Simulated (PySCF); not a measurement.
The PySCF input:
```python
from pyscf import gto, scf, dft

mol = gto.M(
    atom='''
Si    1.543794   -0.434223    0.395011
O    -0.037105   -0.099175    0.235995
Si   -1.435658    0.415210   -0.393045
H     1.907439   -1.404017   -0.628423
H     2.276460    0.823697    0.364532
H    -1.127764    2.614827   -1.130166
H    -1.766848   -0.474389   -1.504866
H    -2.390882    0.324322    0.707005
''',
    basis='sto-3g',
    charge=0,
    spin=1,
    verbose=4,
)

mf = dft.UKS(mol)
mf.xc = 'b3lyp'
mf.kernel()
mf.analyze()
```

Q: What does this run give for the HOMO energy, dipole moment?

A: 
```
Property         Result
-------------  --------
HOMO energy    -2.15 eV
dipole moment    1.25 D
```

These values belong to the state on which the SCF converged, which isn't shown to be the lowest.

Q: Roughly what does it cost on one core?

A: about 11 core-seconds (a rough figure).
